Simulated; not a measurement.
Dispersion coefficients C6 (hartree bohr^6) between ground-configuration atoms and ions, from the Casimir-Polder integral (3/pi) of alpha_A(iw) alpha_B(iw). All-electron calculation, scalar-relativistic Kohn-Sham, LB94 model potential, spin-polarised, spherical densities, finite nucleus; open shells are filled with parallel spins first (spin-orbit coupling, left out, can overturn this in heavy ions); Fermi nuclear charge, rms radius of each element as measured or else 0.836 A^(1/3) + 0.57 fm. Program: a radial shooting solver on a logarithmic mesh with Libxc functionals. Response by self-consistent Sternheimer equations with the Hartree and adiabatic LDA kernel, the relativistic mass of each level held fixed and spin-orbit coupling left out. For heavy and open-shell atoms this level of theory can miss by tens of per cent.

C6,Fr,Fr+,Fr2+,Fr3+,Fr4+,Fr5+,Fr6+
Fr,2651,,,,,,
Fr+,562.6,203.5,,,,,
Fr2+,422.3,159.1,125.2,,,,
Fr3+,325.1,126.5,100.00,80.25,,,
Fr4+,255.9,102.2,81.10,65.33,53.38,,
Fr5+,198.2,81.23,64.79,52.42,42.99,34.77,
Fr6+,154.0,64.62,51.77,42.06,34.63,28.13,22.85

Static polarisabilities (bohr^3): Fr ([Rn] 7s1) 190.0, Fr+ ([Rn]) 19.90, Fr2+ ([Hg] 6p5) 14.35, Fr3+ ([Hg] 6p4) 10.70, Fr4+ ([Hg] 6p3) 8.215, Fr5+ ([Hg] 6p2) 6.205, Fr6+ ([Hg] 6p1) 4.712. The combination rule 2 Ca Cb / ((alpha_b/alpha_a) Ca + (alpha_a/alpha_b) Cb) gives 159.0 for Fr2+-Fr+, against 159.1 from the integral.

Run times: 7 timed runs behind this took 3.4 to 10 s of wall time each (median 4.3 s), on one thread (processor not recorded).
